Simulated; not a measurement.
Pm IX, 53 electrons, occupied as [Kr] 4d10 4f1 5s2 5p4 (not the ground configuration).

Calculated with a radial shooting solver on a logarithmic mesh with Libxc functionals: scalar-relativistic Kohn-Sham, LDA (Slater exchange, Perdew-Wang correlation), spin-polarised, spherical densities, finite nucleus; open shells are filled with parallel spins first (spin-orbit coupling, left out, can overturn this in heavy ions); Fermi nuclear charge, rms radius 4.962 fm.

Energy parts (eV):
part                      energy
total                 -272014.87
kinetic                290078.43
electron-nucleus      -654242.53
Hartree                 98035.99
exchange-correlation    -5886.77

Orbitals (lengths in bohr, moments of r in powers of bohr; <r^-3> diverges for s and p1/2):
| orbital | occ. | eigenvalue (eV) | <r^2> | <r^-3> | <1/r> | <r> |
|---|---|---|---|---|---|---|
| 1s up | 1 | -45112.32 | 0.0007328 | - | 67.36 | 0.02320 |
| 1s down | 1 | -45112.09 | 0.0007328 | - | 67.36 | 0.02320 |
| 2s up | 1 | -7454.743 | 0.01158 | - | 15.58 | 0.09905 |
| 2s down | 1 | -7454.592 | 0.01158 | - | 15.58 | 0.09905 |
| 2p up | 3 | -6675.791 | 0.009271 | 9564 | 14.66 | 0.08715 |
| 2p down | 3 | -6675.591 | 0.009271 | 9564 | 14.66 | 0.08715 |
| 3s up | 1 | -1739.673 | 0.07776 | - | 5.685 | 0.2609 |
| 3s down | 1 | -1739.014 | 0.07773 | - | 5.687 | 0.2609 |
| 3p up | 3 | -1495.009 | 0.07776 | 1961 | 5.369 | 0.2591 |
| 3p down | 3 | -1494.337 | 0.07773 | 1962 | 5.370 | 0.2590 |
| 3d up | 5 | -1158.382 | 0.06578 | 267.0 | 5.096 | 0.2364 |
| 3d down | 5 | -1157.820 | 0.06573 | 267.1 | 5.098 | 0.2364 |
| 4s up | 1 | -456.1559 | 0.3877 | - | 2.420 | 0.5865 |
| 4s down | 1 | -454.7295 | 0.3875 | - | 2.420 | 0.5863 |
| 4p up | 3 | -374.6229 | 0.4331 | 449.1 | 2.239 | 0.6177 |
| 4p down | 3 | -373.1791 | 0.4326 | 449.2 | 2.240 | 0.6174 |
| 4d up | 5 | -259.0938 | 0.5100 | 52.21 | 1.990 | 0.6648 |
| 4d down | 5 | -257.5820 | 0.5084 | 52.29 | 1.992 | 0.6639 |
| 4f up | 1 | -132.8494 | 0.7018 | 8.180 | 1.599 | 0.7651 |
| 4f down | 0 | -131.1237 | 0.6958 | 8.243 | 1.604 | 0.7619 |
| 5s up | 1 | -153.8236 | 1.778 | - | 1.066 | 1.264 |
| 5s down | 1 | -151.3143 | 1.783 | - | 1.066 | 1.265 |
| 5p up | 3 | -128.8851 | 2.128 | 97.76 | 0.9643 | 1.381 |
| 5p down | 1 | -126.4314 | 2.144 | 97.15 | 0.9613 | 1.385 |

The highest occupied level is 5p down at -126.43 eV. The configuration is held as typed, so some empty levels lie below it. The electron density at the nucleus is 5.119e+05 e/bohr^3 (large components only). The density falls to 0.001 e/bohr^3 at r = 2.75 bohr.

Run time: the calculation behind this needed 0.25 s (wall time) on one thread (processor not recorded).
